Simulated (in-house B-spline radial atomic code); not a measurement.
Whole-atom quantities along the 28-electron series, configuration [Ar] 3d10. Computed with an all-electron radial atomic-structure program (B-spline basis): non-relativistic Hartree-Fock, average of the configuration, point nuclei.

For ions that NIST doesn't list, the configuration is carried over from the isoelectronic series.

This level leaves out relativity, spin-orbit splitting included, which matters for heavy ions.

```tsv
ion	Z	E/Z² (Eh)	Σ<r²> (bohr²)	n(0)/Z³ (bohr⁻³)	Lamb diamagnetic shielding (ppm)	repulsion over attraction
Hs80+	108	-2.6661	0.33504	0.72065	10827.9	0.055937
Mt81+	109	-2.669	0.32808	0.72081	10934.4	0.055451
Ds82+	110	-2.6719	0.32132	0.72097	11040.9	0.054973
Rg83+	111	-2.6747	0.31478	0.72113	11147.4	0.054502
Cn84+	112	-2.6774	0.30843	0.72129	11253.9	0.05404
Fl86+	114	-2.6828	0.29629	0.72159	11467	0.053139
Mc87+	115	-2.6854	0.2905	0.72174	11573.5	0.052699
Lv88+	116	-2.688	0.28487	0.72188	11680	0.052267
Ts89+	117	-2.6905	0.2794	0.72203	11786.5	0.051841
Og90+	118	-2.693	0.27409	0.72217	11893	0.051423
```

With what power of Z does the column «Σ<r²> (bohr²)» change over this range?

A fit of the logarithm of its size against log Z from Z = 108 to 118 has slope -2.27. Unscreened non-relativistic hydrogenic orbitals would give -2.

Run times: 10 timed runs behind this took 0.03 to 0.1 s of wall time each (median 0.05 s), on one thread (processor not recorded).
